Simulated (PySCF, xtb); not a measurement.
B(F)3(HOMe) (CH4BF3O), SMILES CO.FB(F)F (of its parts, which are bonded in the computed structure), neutral, multiplicity 1.

GFN2-xTB (xtb) at its own geometry gives an orbital gap of 10.72 eV and a dipole moment of 5.91 D.

Geometry: r2SCAN-D4/def2-SVP. The structure was generated by enumeration; whether it is a known compound was not checked.

Q: What does PBE/def2-TZVP (PySCF) give? (Estimate from the structure and the level; the computed values follow.)

A: gap 7.56 eV (levels -8.46 and -0.89 eV), dipole 5.04 D.
